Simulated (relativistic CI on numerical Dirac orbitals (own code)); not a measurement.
Electric-dipole transitions in Rg LXVI

Calculated at this level of theory: Dirac-Coulomb-Breit CI, separate exchange-only KLI orbitals for each configuration, model QED, unscaled Slater integrals (own radial code, finite nucleus).

Configurations in the expansion (outside the closed core [Ar] 3d10): 4s2 4p6 4d10, 4s2 4p6 4d9 4f, 4s2 4p5 4d10 4f, 4s 4p6 4d10 4f, 4s2 4p6 4d9 5s, 4s2 4p6 4d9 5p, 4s2 4p6 4d9 5d, 4s2 4p5 4d10 5s, 4p6 4d10 4f2, 4p6 4d9 4f3, 4p5 4d10 4f3, 4p6 4d9 4f2 5s, 4p6 4d9 4f2 5p, 4p6 4d9 4f2 5d. Double excitations out of closed p, d and f shells are left out; levels of such configurations are missing from the list, as are those of other unlisted configurations, and high levels can miss mixing partners. These lack a partner that the ground configuration has and come out too high: 4s2 4p5 4d10 5s.

```
λ vac (Å)                      Lower                       Upper   A (s⁻¹)  log gf  S velocity/length
   7.2060      4s2 4p6 4d10 1S_0 [1]  4s2 4p5 4d10 5s 1P°_1 [45]  2.56e+13   -0.22               0.91
   7.4282      4s2 4p6 4d10 1S_0 [1]   4s2 4p6 4d9 5p 1P°_1 [39]  3.57e+13   -0.05               0.96
   8.4217      4s2 4p6 4d10 1S_0 [1]   4s2 4p6 4d9 5p 3D°_1 [37]  2.17e+13   -0.16               0.92
   10.429  4s2 4p6 4d9 4f 3F°_2 [15]   4s2 4p5 4d10 4f 3F_2 [44]  2.24e+13    0.26               0.95
   10.463  4s2 4p6 4d9 4f 3P°_2 [17]   4s2 4p5 4d10 4f 3D_3 [46]  2.03e+13    0.37               0.96
   10.487  4s2 4p6 4d9 4f 3H°_5 [18]   4s2 4p5 4d10 4f 3G_4 [47]  3.52e+13    0.72               0.96
   10.496  4s2 4p6 4d9 4f 3H°_4 [14]   4s2 4p5 4d10 4f 3G_3 [42]  3.69e+13    0.63               0.96
   10.553  4s2 4p6 4d9 4f 3G°_4 [21]   4s2 4p5 4d10 4f 3G_4 [47]  1.63e+13    0.39               0.97
   10.562  4s2 4p6 4d9 4f 3F°_3 [19]   4s2 4p5 4d10 4f 3D_3 [46]  2.09e+13    0.39               0.98
   10.617  4s2 4p6 4d9 4f 3G°_3 [16]   4s2 4p5 4d10 4f 3G_3 [42]  1.53e+13    0.26               0.98
   11.673  4s2 4p5 4d10 4f 1F_3 [27]   4s 4p6 4d10 4f 1F°_3 [68]  1.59e+13    0.36               0.97
   11.685  4s2 4p5 4d10 4f 3G_5 [26]   4s 4p6 4d10 4f 3F°_4 [67]  2.62e+13    0.68               0.98
   11.685  4s2 4p5 4d10 4f 3G_4 [23]   4s 4p6 4d10 4f 3F°_3 [63]  2.73e+13    0.59               0.97
   21.420      4s2 4p6 4d10 1S_0 [1]   4s2 4p6 4d9 4f 1P°_1 [20]  1.39e+13    0.46               0.74
   24.353  4s2 4p6 4d9 5p 3F°_2 [36]    4s2 4p6 4d9 5d 3G_3 [64]  7.02e+12    0.64               1.02
   24.399  4s2 4p6 4d9 5p 3F°_3 [33]    4s2 4p6 4d9 5d 3G_4 [53]  6.99e+12    0.75               1.02
   24.547  4s2 4p6 4d9 4f 3F°_4 [10]   4s2 4p5 4d10 4f 3F_4 [28]  1.61e+12    0.12               0.92
   24.636   4s2 4p6 4d9 5s 3D_3 [30]  4s2 4p5 4d10 5s 3P°_2 [43]  5.89e+12    0.43               0.84
   24.650   4s2 4p6 4d9 4f 3H°_5 [4]   4s2 4p5 4d10 4f 3G_4 [23]  3.96e+12    0.51               0.90
   24.664   4s2 4p6 4d9 4f 3H°_6 [8]   4s2 4p5 4d10 4f 3G_5 [26]  3.83e+12    0.58               0.90
   24.664   4s2 4p6 4d9 4f 3D°_2 [5]   4s2 4p5 4d10 4f 3D_2 [24]  1.90e+12   -0.06               0.92
   24.697  4s2 4p6 4d9 4f 3G°_5 [11]   4s2 4p5 4d10 4f 3F_4 [28]  2.86e+12    0.37               0.90
   24.699   4s2 4p6 4d9 4f 3F°_3 [6]   4s2 4p5 4d10 4f 3F_3 [25]  1.43e+12   -0.04               0.92
   24.744   4s2 4p6 4d9 4f 3G°_4 [7]   4s2 4p5 4d10 4f 3F_3 [25]  3.13e+12    0.30               0.90
   24.831  4s2 4p6 4d9 4f 3F°_4 [10]   4s2 4p5 4d10 4f 1F_3 [27]  1.86e+12    0.08               0.89
   24.904   4s2 4p6 4d9 4f 3F°_3 [6]   4s2 4p5 4d10 4f 3D_2 [24]  2.24e+12    0.02               0.90
   27.075      4s2 4p6 4d10 1S_0 [1]   4s2 4p6 4d9 4f 3D°_1 [13]  2.00e+12   -0.18               0.68
   27.154   4s2 4p6 4d9 5s 3D_2 [35]   4s2 4p6 4d9 5p 3F°_3 [50]  5.01e+12    0.59               1.01
   27.158   4s2 4p6 4d9 5s 3D_3 [30]   4s2 4p6 4d9 5p 3F°_4 [40]  5.02e+12    0.70               1.01
   54.942  4s2 4p6 4d9 5p 3F°_4 [40]    4s2 4p6 4d9 5d 3G_5 [57]  9.03e+11    0.65               1.00
```

Terms are leading LS components. Brackets give the number of a level in order of energy, since labels repeat. The list gives strong lines, with weight on those to low levels, among the lowest 200 of 2548 levels, so that lines to higher ones, which can be the strongest, are missing. Levels whose partners in the same complex of configurations lie outside the list can be far off, and so can their lines. Rates are taken at the computed energies, electric ones in the length gauge. A velocity-to-length ratio far from 1 marks an uncertain rate.

At this charge energies of transitions that change n are usually good to better than 1 %, and those within a shell (Δn = 0) to a few per cent.

LS names give the leading component of a level, which can be under half, so a name can repeat, a term be missing and a line seem to break the LS rules.

Cost: the run behind this took 3.2 s on one thread of Arm Neoverse N1. The host was shared with other jobs.
